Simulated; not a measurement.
Input:

Input:
```yaml
crystal:
  periodic: [false, false, false]
  atoms:
    - {symbol: O, position_ang: [0.02767479, -0.01117576, -0.55099018]}
    - {symbol: H, position_ang: [-0.00320759, 0.00146261, 0.49851858]}
basis:
  gaussian:
    orbitals: def2-TZVP
hamiltonian:
  xc: b3lyp
  dispersion: d3bj
total_charge: 1
magnetization: {spin_polarized: true, initial_magnetization: 2}
relax: {f_tol: 0.002, max_steps: 150}
```

Q: Predict the final energy.

A: -75.28371 Eh (B3LYP-D3(BJ)/def2-TZVP). The basis has 37 functions.
